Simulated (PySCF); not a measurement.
An unknown is described by computed data only.

Elements present: C, F and H. Monoisotopic mass: 140.0813 u.

- Valence photoelectron: vertical ionisation energy: 11.63 eV [ΔSCF CAM-B3LYP/def2-SVPD]
- Rotational structure: rotational constants A, B, C: 4.410, 0.544, 0.538 GHz [PBE0-D3(BJ)/def2-SVP]
- Polarisability: 77.1 au [CAM-B3LYP/def2-SVPD]
- UV, strongest line: among the 10 lowest singlet transitions: S5 at 9.64 eV (129 nm, f = 0.126) [TDDFT CAM-B3LYP/def2-SVPD]
- NMR, other nuclei: isotropic shieldings of nuclei other than C and H, by class: 261 (3 F) ppm [GIAO PBE0/pcSseg-1]
- UV, first state: lowest singlet excitation: 8.89 eV (140 nm, f = 0.002) [TDDFT CAM-B3LYP/def2-SVPD]
- Triplet: lowest triplet excitation (Tamm–Dancoff): 8.61 eV [TDA CAM-B3LYP/def2-SVPD]
- 13C NMR: chemical shifts (computed TMS as zero) by class: 132.0 (1 C), 37.8 (1 C), 35.0 (1 C), 26.9 (1 C), 25.6 (1 C), 16.5 (1 C) ppm [GIAO PBE0/pcSseg-1]

The electronic properties come from PySCF, for the isolated species, density fitting. Levels stand in brackets. One conformer (not necessarily the lowest) at the PBE0-D3(BJ)/def2-SVP geometry, without solvent, vibrations or thermal averaging. Each NMR value is the plain mean over a class of atoms that symmetry, rotation or inversion makes alike.

Q: Which formula fits the mass and the elements?

A: C6H11F3 (calculated 140.0813). No other formula that holds each of these elements comes within 0.0003 u with a fitting electron parity and a possible valence count.

Q: What is the compound? Reason from the data.

A: Numbering: `[CH3:1][CH2:2][CH2:3][CH2:4][CH2:5][C:6]([F:7])([F:8])[F:9]`. Its formula, C6H11F3, gives 0 degrees of unsaturation, so no ring and no π bond. 6 carbons fall into 6 classes; from least to most shielded: CF3 carbon [C6] (132.0 ppm), chain CH2 carbon [C5] (37.8 ppm), chain CH2 carbon [C3] (35.0 ppm), chain CH2 carbon [C2] (26.9 ppm), chain CH2 carbon [C4] (25.6 ppm), methyl carbon [C1] (16.5 ppm). The other shieldings belong to: 261 ppm, fluorine of a CF3 group [F7/F8/F9]. By its constants the optimised geometry is a nearly prolate symmetric top. Structure: 1,1,1-trifluorohexane, `CCCCCC(F)(F)F`. Computed isomers that give other values at the same levels: `C[C@H](F)CCCC(F)F` (13C chemical shifts (computed TMS as zero) by class: 120.2 (1 C), 89.9 (1 C), 40.2 (1 C), 38.0 (1 C), 23.4 (1 C), 22.3 (1 C) ppm); `CC(C)(CF)CC(F)F` (13C chemical shifts (computed TMS as zero) by class: 118.9 (1 C), 94.2 (1 C), 49.4 (1 C), 33.8 (1 C), 26.0 (2 C) ppm); `CC(C)[C@H](C)C(F)(F)F` (13C chemical shifts (computed TMS as zero) by class: 133.8 (1 C), 45.1 (1 C), 27.3 (1 C), 23.4 (1 C), 16.9 (1 C), 6.9 (1 C) ppm). The assignments are read from this structure; whether some other isomer fits the data as well wasn't checked.

Shape of the structure used: `[CH3:1][CH2:2][CH2:3][CH2:4][CH2:5][C:6]([F:7])([F:8])[F:9]`: C1–C2–C3–C4 179°, C2–C3–C4–C5 180°, C3–C4–C5–C6 178°, C4–C5–C6–F7 -61°.

Wall times with 20 atoms in the input: PBE0/pcSseg-1 NMR shielding (4 runs), 24 to 70 s each; PBE0-D3(BJ)/def2-SVP geometry optimisation, 84 s; TDDFT CAM-B3LYP/def2-SVPD, 4.2 min. They ran on one thread of various AMD EPYC and Arm Neoverse processors. Each time covers all that its run computed. The hosts were shared with other jobs, which can slow a run.
